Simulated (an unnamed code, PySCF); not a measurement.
Atom: magnesium atom, Mg (charge 0, singlet).

Property: triplet-singlet gap (E(triplet) - E(singlet); each state is the SCF solution reached for its spin), in kcal/mol. Frozen core in correlated methods unless marked; unrestricted references for open shells; no spin-orbit coupling. Non-relativistic. Basis-set limits of correlation are two-point, X^-3; Hartree-Fock from the larger set. [CCSD(T)-MP2]/basis is that difference in the basis named.

| level | program | triplet-singlet gap (kcal/mol) |
|---|---|---|
| HF/def2-SVPD | unnamed code | … |
| HF/def2-TZVPPD | unnamed code | … |
| r2SCAN/def2-TZVPD | unnamed code | 54.7 |
| PBE0/def2-TZVPD | unnamed code | 58.5 |
| M06-2X/def2-TZVPD | PySCF | 70.2 |
| CAM-B3LYP/def2-TZVPD | unnamed code | 64.4 |
| wB97M-V/def2-TZVPD | unnamed code | 70.7 |
| B2PLYP/def2-TZVPD | unnamed code | 62.5 |
| MP2/def2-SVPD | unnamed code | 52.2 |
| MP2/def2-QZVPPD | unnamed code | 54.7 |
| RI-MP2/def2-TZVPPD | unnamed code | … |
| SCS-MP2/def2-SVPD | unnamed code | … |
| SCS-MP2/def2-TZVPPD | unnamed code | 57.7 |
| CCSD/def2-SVPD | unnamed code | 58.5 |
| CCSD/def2-TZVPPD | unnamed code | 59.8 |
| CCSD/def2-QZVPPD | unnamed code | 59.8 |
| CCSD/CBS(def2-TZVPPD,def2-QZVPPD) | unnamed code | 60.1 |
| CCSD(T)/def2-TZVPPD | unnamed code | 59.8 |
| RI-MP2/CBS(def2-TZVPPD,def2-QZVPPD)+[CCSD(T)-MP2]/def2-SVPD | unnamed code | 61.6 |
| RI-MP2/CBS(def2-TZVPPD,def2-QZVPPD)+[CCSD(T)-MP2]/def2-TZVPPD | unnamed code | … |
| CCSD(T)/CBS(def2-TZVPPD,def2-QZVPPD) | unnamed code | 60.1 |

Question: Fill in the missing entries.

Answer: 
- HF/def2-SVPD, triplet-singlet gap (kcal/mol): 40.6
- HF/def2-TZVPPD, triplet-singlet gap (kcal/mol): 41.7
- RI-MP2/def2-TZVPPD, triplet-singlet gap (kcal/mol): 54.1
- SCS-MP2/def2-SVPD, triplet-singlet gap (kcal/mol): 55.5
- RI-MP2/CBS(def2-TZVPPD,def2-QZVPPD)+[CCSD(T)-MP2]/def2-TZVPPD, triplet-singlet gap (kcal/mol): 61.0

The unnamed code is an electronic-structure program.
